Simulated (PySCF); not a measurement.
PySCF input file for CH4, SMILES C, CAM-B3LYP/def2-TZVPD. Geometry optimised at PBE-D3(BJ)/def2-TZVPD.

```python
import numpy as np
from pyscf import gto, scf, dft, lo
from pyscf.data import radii
from pyscf.prop.polarizability import rks as pol

mol = gto.M(
    atom='''
    C    -0.00000000    0.00000000   -0.00000000
    H     0.63308641    0.63308641    0.63308641
    H    -0.63308641    0.63308641   -0.63308641
    H    -0.63308641   -0.63308642    0.63308641
    H     0.63308641   -0.63308640   -0.63308641
    ''',
    basis='def2-TZVPD',
    charge=0,
    spin=0,
    symmetry=True,
    max_memory=1600,
    verbose=4,
)
mf = dft.RKS(mol, xc='cam-b3lyp').density_fit(auxbasis='def2-universal-jkfit')
mf.grids.level = 3
mf.conv_tol = 1e-10
mf.max_cycle = 100
mf.kernel()
mf.analyze()

# [left out here: the lines that compute and print the populations, bond orders and multipoles]
```

Program output:

```
PySCF version 2.14.0

[INPUT] verbose = 4
[INPUT] num. atoms = 5
[INPUT] num. electrons = 10
[INPUT] charge = 0
[INPUT] spin (= nelec alpha-beta = 2S) = 0
[INPUT] symmetry True subgroup None
[INPUT] Mole.unit = angstrom
[INPUT] Symbol           X                Y                Z      unit          X                Y                Z       unit  Magmom
[INPUT]  1 C      0.000000000000   0.000000000000   0.000000000000 AA    0.000000000000   0.000000000000   0.000000000000 Bohr   0.0
[INPUT]  2 H      0.633086410000   0.633086410000   0.633086410000 AA    1.196359928084   1.196359928084   1.196359928084 Bohr   0.0
[INPUT]  3 H     -0.633086410000   0.633086410000  -0.633086410000 AA   -1.196359928084   1.196359928084  -1.196359928084 Bohr   0.0
[INPUT]  4 H     -0.633086410000  -0.633086420000   0.633086410000 AA   -1.196359928084  -1.196359946981   1.196359928084 Bohr   0.0
[INPUT]  5 H      0.633086410000  -0.633086400000  -0.633086410000 AA    1.196359928084  -1.196359909187  -1.196359928084 Bohr   0.0

nuclear repulsion = 13.3552841657761
point group symmetry = Td, use subgroup D2
symmetry origin: [ 0.00000000e+00 -2.22044605e-17  0.00000000e+00]
symmetry axis x: [ 1.00000000e+00  2.63260534e-09 -8.92175235e-17]
symmetry axis y: [-2.63260534e-09  1.00000000e+00  2.63260534e-09]
symmetry axis z: [ 9.61481343e-17 -2.63260534e-09  1.00000000e+00]
num. orbitals of irrep A = 22
num. orbitals of irrep B1 = 17
num. orbitals of irrep B2 = 17
num. orbitals of irrep B3 = 17
number of shells = 33
number of NR pGTOs = 96
number of NR cGTOs = 73
basis = def2-TZVPD
ecp = {}


******** <class 'pyscf.df.df_jk.DFSymAdaptedRKS'> ********
method = DFSymAdaptedRKS
initial guess = minao
damping factor = 0
level_shift factor = 0
DIIS = <class 'pyscf.scf.diis.CDIIS'>
diis_start_cycle = 1
diis_space = 8
diis_damp = 0
SCF conv_tol = 1e-10
SCF conv_tol_grad = None
SCF max_cycles = 100
direct_scf = False
XC library pyscf.dft.libxc version 7.1.2
    S. Lehtola, C. Steigemann, M. J. T. Oliveira, and M. A. L. Marques,  SoftwareX 7, 1–5 (2018)
XC functionals = cam-b3lyp
    T. Yanai, D. P. Tew, and N. C. Handy,  Chem. Phys. Lett. 393, 51 (2004)
radial grids:
    Treutler-Ahlrichs [JCP 102, 346 (1995); DOI:10.1063/1.469408] (M4) radial grids

becke partition: Becke, JCP 88, 2547 (1988); DOI:10.1063/1.454033
pruning grids: <function nwchem_prune>
grids dens level: 3
symmetrized grids: True
atomic radii adjust function: <function treutler_atomic_radii_adjust>
small_rho_cutoff = 0
Freeze 0 electrons in irreps []
    10 free electrons in irreps A B1 B2 B3
Set gradient conv threshold to 1e-05
Initial guess from minao.
tot grids = 53352
******** <class 'pyscf.df.df.DF'> ********
auxbasis = def2-universal-jkfit
Create RSH-DF object <pyscf.df.df.DF object> for omega=0.33
******** <class 'pyscf.df.df.DF'> ********
auxbasis = auxmol.basis = def2-universal-jkfit
init E= -40.2905425467365
HOMO (B3) = -0.461423715305986  LUMO (A) = 0.0146605960115878  gap/eV = 12.95491
cycle= 1 E= -40.4933410438158  delta_E= -0.203  |g|=  0.2  |ddm|= 1.32
HOMO (B1) = -0.423323853021709  LUMO (A) = 0.0436407937669081  gap/eV = 12.70676
cycle= 2 E= -40.4960400209  delta_E= -0.0027  |g|= 0.175  |ddm|= 0.231
HOMO (B1) = -0.45929527908751  LUMO (A) = 0.0383714908459147  gap/eV = 13.54220
cycle= 3 E= -40.5033182915078  delta_E= -0.00728  |g|= 0.00399  |ddm|= 0.0885
HOMO (B3) = -0.458401387633717  LUMO (A) = 0.0386538167746231  gap/eV = 13.52556
cycle= 4 E= -40.5033232785138  delta_E= -4.99e-06  |g|= 0.000371  |ddm|= 0.00466
HOMO (B3) = -0.458401994702364  LUMO (A) = 0.0386666983843611  gap/eV = 13.52593
cycle= 5 E= -40.5033233412688  delta_E= -6.28e-08  |g|= 4.18e-05  |ddm|= 0.00139
HOMO (B1) = -0.458406189698315  LUMO (A) = 0.0386676692440808  gap/eV = 13.52607
cycle= 6 E= -40.5033233423152  delta_E= -1.05e-09  |g|= 2.85e-06  |ddm|= 0.000253
HOMO (B3) = -0.458405546874195  LUMO (A) = 0.0386678476900073  gap/eV = 13.52606
cycle= 7 E= -40.5033233423223  delta_E= -7.08e-12  |g|= 4.83e-07  |ddm|= 4.2e-06
HOMO (B1) = -0.458405796557697  LUMO (A) = 0.0386677829164022  gap/eV = 13.52606
Extra cycle  E= -40.5033233423222  delta_E= 9.95e-14  |g|= 3.6e-07  |ddm|= 1.6e-06
converged SCF energy = -40.5033233423222
**** SCF Summaries ****
Total Energy =                         -40.503323342322176
Nuclear Repulsion Energy =              13.355284165776053
One-electron Energy =                  -79.690396202181873
Two-electron Energy =                   25.831788694083645
Two-electron Coulomb Energy =           32.695222572353401
DFT Exchange-Correlation Energy =       -6.863433878269756
HOMO-LUMO gap [eV] =                    13.526061051412853
Wave-function symmetry = A
occupancy for each irrep:      A   B1   B2   B3
                               2    1    1    1
**** MO energy ****
MO #1 (A #1), energy= -10.2277221528693 occ= 2
MO #2 (A #2), energy= -0.772632810318143 occ= 2
MO #3 (B1 #1), energy= -0.458405796557697 occ= 2
MO #4 (B2 #1), energy= -0.458405796557697 occ= 2
MO #5 (B3 #1), energy= -0.458405796557697 occ= 2
MO #6 (A #3), energy= 0.0386677829164022 occ= 0
MO #7 (B1 #2), energy= 0.125420649072101 occ= 0
MO #8 (B2 #2), energy= 0.125420649072229 occ= 0
MO #9 (B3 #2), energy= 0.125420649072165 occ= 0
MO #10 (B1 #3), energy= 0.14987112209384 occ= 0
MO #11 (B2 #3), energy= 0.149871122094008 occ= 0
MO #12 (B3 #3), energy= 0.149871122093877 occ= 0
MO #13 (A #4), energy= 0.18827504040301 occ= 0
MO #14 (A #5), energy= 0.188275040403022 occ= 0
MO #15 (A #6), energy= 0.252812520888845 occ= 0
MO #16 (A #7), energy= 0.293096628469918 occ= 0
MO #17 (B1 #4), energy= 0.327931052231447 occ= 0
MO #18 (B2 #4), energy= 0.327931052232997 occ= 0
MO #19 (B3 #4), energy= 0.327931052232012 occ= 0
MO #20 (B1 #5), energy= 0.329704540238475 occ= 0
MO #21 (B2 #5), energy= 0.329704540238477 occ= 0
MO #22 (B3 #5), energy= 0.329704540238478 occ= 0
MO #23 (B1 #6), energy= 0.348690972525067 occ= 0
MO #24 (B2 #6), energy= 0.348690972525286 occ= 0
MO #25 (B3 #6), energy= 0.348690972525193 occ= 0
MO #26 (A #8), energy= 0.44676481608885 occ= 0
MO #27 (A #9), energy= 0.446764816089017 occ= 0
MO #28 (B1 #7), energy= 0.518648209872017 occ= 0
MO #29 (B2 #7), energy= 0.518648209872174 occ= 0
MO #30 (B3 #7), energy= 0.518648209871957 occ= 0
MO #31 (A #10), energy= 0.657626611082613 occ= 0
MO #32 (A #11), energy= 0.738404475410523 occ= 0
MO #33 (B1 #8), energy= 0.756698724633131 occ= 0
MO #34 (B2 #8), energy= 0.756698724635757 occ= 0
MO #35 (B3 #8), energy= 0.756698724633967 occ= 0
MO #36 (A #12), energy= 0.918367573757385 occ= 0
MO #37 (A #13), energy= 0.918367573757422 occ= 0
MO #38 (B1 #9), energy= 1.11010438435495 occ= 0
MO #39 (B2 #9), energy= 1.11010438435498 occ= 0
MO #40 (B3 #9), energy= 1.11010438435495 occ= 0
MO #41 (B1 #10), energy= 1.68145380359066 occ= 0
MO #42 (B2 #10), energy= 1.68145380359066 occ= 0
MO #43 (B3 #10), energy= 1.68145380359066 occ= 0
MO #44 (B1 #11), energy= 1.76647317825056 occ= 0
MO #45 (B2 #11), energy= 1.76647317825151 occ= 0
MO #46 (B3 #11), energy= 1.76647317825069 occ= 0
MO #47 (A #14), energy= 1.83163013453888 occ= 0
MO #48 (B1 #12), energy= 2.15467992328188 occ= 0
MO #49 (B2 #12), energy= 2.15467992328218 occ= 0
MO #50 (B3 #12), energy= 2.15467992328189 occ= 0
MO #51 (A #15), energy= 2.20304492151993 occ= 0
MO #52 (B1 #13), energy= 2.50343095751335 occ= 0
MO #53 (B2 #13), energy= 2.50343095751359 occ= 0
MO #54 (B3 #13), energy= 2.50343095751343 occ= 0
MO #55 (A #16), energy= 2.55145084860754 occ= 0
MO #56 (A #17), energy= 2.55145084860758 occ= 0
MO #57 (B1 #14), energy= 2.70399636993525 occ= 0
MO #58 (B2 #14), energy= 2.70399636993537 occ= 0
MO #59 (B3 #14), energy= 2.70399636993526 occ= 0
MO #60 (A #18), energy= 3.17992655630274 occ= 0
MO #61 (A #19), energy= 3.2014467536256 occ= 0
MO #62 (A #20), energy= 3.20144675362565 occ= 0
MO #63 (B1 #15), energy= 3.44478485854267 occ= 0
MO #64 (B2 #15), energy= 3.44478485854267 occ= 0
MO #65 (B3 #15), energy= 3.44478485854267 occ= 0
MO #66 (B1 #16), energy= 3.65546372214195 occ= 0
MO #67 (B2 #16), energy= 3.65546372214213 occ= 0
MO #68 (B3 #16), energy= 3.65546372214192 occ= 0
MO #69 (B1 #17), energy= 4.37466111192527 occ= 0
MO #70 (B2 #17), energy= 4.37466111192545 occ= 0
MO #71 (B3 #17), energy= 4.37466111192515 occ= 0
MO #72 (A #21), energy= 4.6667515332347 occ= 0
MO #73 (A #22), energy= 22.3392451894408 occ= 0
 ** Mulliken pop on meta-lowdin orthogonal AOs  **
 ** Mulliken pop  **
pop of  0 C 1s            1.99988
pop of  0 C 2s            1.04214
pop of  0 C 3s            0.00223
pop of  0 C 4s            0.00099
pop of  0 C 5s            0.00002
pop of  0 C 6s            0.00002
pop of  0 C 2px           1.13849
pop of  0 C 2py           1.13849
pop of  0 C 2pz           1.13849
pop of  0 C 3px           0.00104
pop of  0 C 3py           0.00104
pop of  0 C 3pz           0.00104
pop of  0 C 4px           0.00007
pop of  0 C 4py           0.00007
pop of  0 C 4pz           0.00007
pop of  0 C 3dxy          0.00138
pop of  0 C 3dyz          0.00138
pop of  0 C 3dz^2         0.00000
pop of  0 C 3dxz          0.00138
pop of  0 C 3dx2-y2      -0.00000
pop of  0 C 4dxy          0.00028
pop of  0 C 4dyz          0.00028
pop of  0 C 4dz^2         0.00000
pop of  0 C 4dxz          0.00028
pop of  0 C 4dx2-y2       0.00000
pop of  0 C 5dxy          0.00003
pop of  0 C 5dyz          0.00003
pop of  0 C 5dz^2         0.00000
pop of  0 C 5dxz          0.00003
pop of  0 C 5dx2-y2       0.00000
pop of  0 C 4f-3          0.00001
pop of  0 C 4f-2          0.00225
pop of  0 C 4f-1          0.00000
pop of  0 C 4f+0          0.00001
pop of  0 C 4f+1          0.00000
pop of  0 C 4f+2          0.00000
pop of  0 C 4f+3          0.00001
pop of  1 H 1s            0.87560
pop of  1 H 2s            0.00301
pop of  1 H 3s            0.00213
pop of  1 H 2px           0.00027
pop of  1 H 2py           0.00027
pop of  1 H 2pz           0.00027
pop of  1 H 3px           0.00019
pop of  1 H 3py           0.00019
pop of  1 H 3pz           0.00019
pop of  2 H 1s            0.87560
pop of  2 H 2s            0.00301
pop of  2 H 3s            0.00213
pop of  2 H 2px           0.00027
pop of  2 H 2py           0.00027
pop of  2 H 2pz           0.00027
pop of  2 H 3px           0.00019
pop of  2 H 3py           0.00019
pop of  2 H 3pz           0.00019
pop of  3 H 1s            0.87560
pop of  3 H 2s            0.00301
pop of  3 H 3s            0.00213
pop of  3 H 2px           0.00027
pop of  3 H 2py           0.00027
pop of  3 H 2pz           0.00027
pop of  3 H 3px           0.00019
pop of  3 H 3py           0.00019
pop of  3 H 3pz           0.00019
pop of  4 H 1s            0.87560
pop of  4 H 2s            0.00301
pop of  4 H 3s            0.00213
pop of  4 H 2px           0.00027
pop of  4 H 2py           0.00027
pop of  4 H 2pz           0.00027
pop of  4 H 3px           0.00019
pop of  4 H 3py           0.00019
pop of  4 H 3pz           0.00019
 [note: PySCF takes these on meta-Lowdin orbitals]
 ** Mulliken atomic charges  **
charge of    0C =     -0.47145
charge of    1H =      0.11786
charge of    2H =      0.11786
charge of    3H =      0.11786
charge of    4H =      0.11786
Dipole moment(X, Y, Z, Debye): -0.00000, -0.00000,  0.00000
Mulliken charges [-0.9236  0.2309  0.2309  0.2309  0.2309] spin [0. 0. 0. 0. 0.]
lowdin charges [-0.0696  0.0174  0.0174  0.0174  0.0174] spin [0. 0. 0. 0. 0.]
meta_lowdin charges [-0.4714  0.1179  0.1179  0.1179  0.1179] spin [0. 0. 0. 0. 0.]
IAO charges [-0.5829  0.1457  0.1457  0.1457  0.1457] spin [0. 0. 0. 0. 0.]
bond order C1-H2: Mayer 0.942, Wiberg (Lowdin) 0.989
bond order C1-H3: Mayer 0.942, Wiberg (Lowdin) 0.989
bond order H2-H3: Mayer 0.019, Wiberg (Lowdin) 0.133
bond order C1-H4: Mayer 0.942, Wiberg (Lowdin) 0.989
bond order H2-H4: Mayer 0.019, Wiberg (Lowdin) 0.133
bond order H3-H4: Mayer 0.019, Wiberg (Lowdin) 0.133
bond order C1-H5: Mayer 0.942, Wiberg (Lowdin) 0.989
bond order H2-H5: Mayer 0.019, Wiberg (Lowdin) 0.133
bond order H3-H5: Mayer 0.019, Wiberg (Lowdin) 0.133
bond order H4-H5: Mayer 0.019, Wiberg (Lowdin) 0.133
dipole / D [-0.  0.  0.] traceless quadrupole (Buckingham) / D A [[-0.  0. -0.]
 [ 0.  0. -0.]
 [-0. -0. -0.]]
ESP charges [-0.6971  0.1743  0.1743  0.1743  0.1743]
Isotropic polarizability 17.0467272746
Polarizability anisotropy 1.04669480995e-13
```

Self-consistency was reached.
